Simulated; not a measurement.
Values are calculated unless marked as measured or tabulated.
All-electron atom: neutral xenon in [Kr] 4d10 5s2 5p4 6p2 (not the ground configuration).

Code: a radial shooting solver on a logarithmic mesh with Libxc functionals. Model: scalar-relativistic Kohn-Sham, exchange-only B88, spin-polarised, spherical densities, point nucleus; open shells are filled with parallel spins first (spin-orbit coupling, left out, can overturn this in heavy ions).

Energy parts (eV):
part                   energy
total             -202574.270
kinetic            213111.052
electron-nucleus  -489854.951
Hartree             79179.772
exchange            -5010.143

Orbitals (lengths in bohr, moments of r in powers of bohr):
orbital  occ.  eigenvalue (eV)      <r^4>
1s up       1        -34389.02  2.433e-06
1s down     1        -34388.92  2.433e-06
2s up       1        -5360.728  0.0004120
2s down     1        -5360.685  0.0004120
2p up       3        -4811.471  0.0002985
2p down     3        -4811.395  0.0002985
3s up       1        -1104.428    0.01749
3s down     1        -1104.345    0.01749
3p up       3        -927.0753    0.01834
3p down     3        -926.9812    0.01834
3d up       5        -664.0028    0.01584
3d down     5        -663.9137    0.01583
4s up       1        -207.6164     0.4940
4s down     1        -207.4149     0.4928
4p up       3        -151.4480     0.6742
4p down     3        -151.2327     0.6700
4d up       5         -69.6336      1.366
4d down     5         -69.2961      1.331
5s up       1         -29.4576      19.54
5s down     1         -27.5333      19.45
5p up       3         -16.9553      40.19
5p down     1         -14.9388      41.03
5d up       0          -2.9434      552.4
6s up       0          -3.9400       1164
6p up       2          -2.0207       3028

The highest occupied level is 6p up at -2.021 eV. The configuration is held as typed, so some empty levels lie below it. Spin moment in Bohr magnetons: 4.

Run time: the run behind this took 0.63 s on one thread (processor not recorded).
